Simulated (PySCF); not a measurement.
F3GeHSe, SMILES [F][Ge]([SeH])([F])[F]. Atoms are numbered in the order given.

```xyz
6

F      1.6191    -1.2672     0.0000
Ge     0.0038    -0.6722     0.0000
F     -0.7859    -1.3767    -1.3601
F     -0.7859    -1.3767     1.3601
Se     0.0266     1.6480     0.0000
H     -1.4514     1.6651     0.0000
```
Charge 0, spin multiplicity 1.

The structure is a stationary point at B3LYP-D3(BJ)/def2-SVP. The structure was generated by enumeration, and PubChem lists no compound with its InChIKey, so it may never have been made. Other conformers were not sampled.

Computed with PBE/def2-TZVP in PySCF.

ESP charges are fitted to the potential on shells at 1.4 to 2.0 van der Waals radii. Atomic charges (e):

```
atom  meta-Löwdin  Löwdin    IAO  ESP fit  Mulliken
----  -----------  ------  -----  -------  --------
F1          -0.45   -0.08  -0.47    -0.15       [?]
Ge2          1.39    0.06   1.46     0.48       [?]
F3          -0.45   -0.09  -0.47    -0.20       [?]
F4          -0.45   -0.09  -0.47    -0.20       [?]
Se5         -0.14    0.13  -0.13    -0.07       [?]
H6           0.10    0.07   0.09     0.15       [?]
```

### Question
Fill in the missing entries. (Estimate from the structure and the level; the computed values follow.)

### Answer

- F1, Mulliken: -0.30
- Ge2, Mulliken: 0.97
- F3, Mulliken: -0.30
- F4, Mulliken: -0.30
- Se5, Mulliken: -0.23
- H6, Mulliken: 0.16
